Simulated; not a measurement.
`B[SiH2][SiH](C)F` + `BO` → `BO[SiH2]B` + `C[SiH2]F` at 298.15 K and 1 bar (cleavage of the Si–Si bond).

Program: an electronic-structure code. Geometries: PBE0-D4/def2-TZVP. ΔE: electronic, gas phase. CBS: MP2 limit from def2 TZ/QZ plus the TZ coupled-cluster correction, frozen cores. This one scheme is used for every species. Each species was taken in one conformer, which may not be the lowest.

```csv
species,CCSD(T)/CBS energy (Eh),H − E (kJ/mol),S (J/(mol·K))
`B[SiH2][SiH](C)F`,-745.64707,251.1,392.7
`BO`,-101.80414,103.5,230.4
`BO[SiH2]B`,-417.47687,184.7,334.1
`C[SiH2]F`,-430.00374,162.7,286.2
```

H − E and S are ideal-gas, rigid-rotor, harmonic terms from PBE0-D4/def2-TZVP, for one conformer and one mirror image of each species. 1 Eh = 2625.50 kJ/mol, R = 8.31446 J/(mol·K).

**Question.** By hand: ΔE, ΔH, ΔS and ΔG.

**Answer.** ΔE = (-417.47687) + (-430.00374) − (-745.64707) − (-101.80414) = -0.02940 Eh = -77.2 kJ/mol. Δ(H − E) = 184.7 + 162.7 − 251.1 − 103.5 = -7.2, so ΔH = -84.4 kJ/mol. ΔS = 334.1 + 286.2 − 392.7 − 230.4 = -2.8 J/(mol·K). ΔG = -84.4 − 298.15 × (-2.8)/1000 = -83.6 kJ/mol.

**Question.** By hand: the equilibrium constant, and the temperature at which ΔG would vanish if ΔH and ΔS stayed fixed.

**Answer.** log₁₀ K = −ΔG/(RT ln 10) = 14.6. ΔG = 0 at ΔH/ΔS = 30143 K, far beyond where these terms or the molecules hold.

The number of gas molecules stays the same, so ΔS is small and ΔH decides. A doubt of 5 kJ/mol in ΔE shifts log₁₀ K by 0.9 here. Other conformers and mirror images would add mixing entropy, several J/(mol·K) or more a flexible species. Modes under 60 cm⁻¹, often nearly free rotors, make the harmonic entropy too high. These are equilibria of isolated gas molecules and say nothing of rates. Largest T1 diagnostic: 0.014 (customary marks: 0.02 for closed shells, 0.045 for open ones).

Wall-clock times of runs on species here (5 to 13 atoms): PBE0-D4/def2-TZVP relaxation (4 runs), 3.9 s to 1.9 min each; PBE0-D4/def2-TZVP vibrational analysis (4 runs), 13 s to 2.6 min each. They ran on 2 to 4 threads of various AMD EPYC and Arm Neoverse processors (where recorded). Some hosts were shared, so the times are rough. The program was a development build.
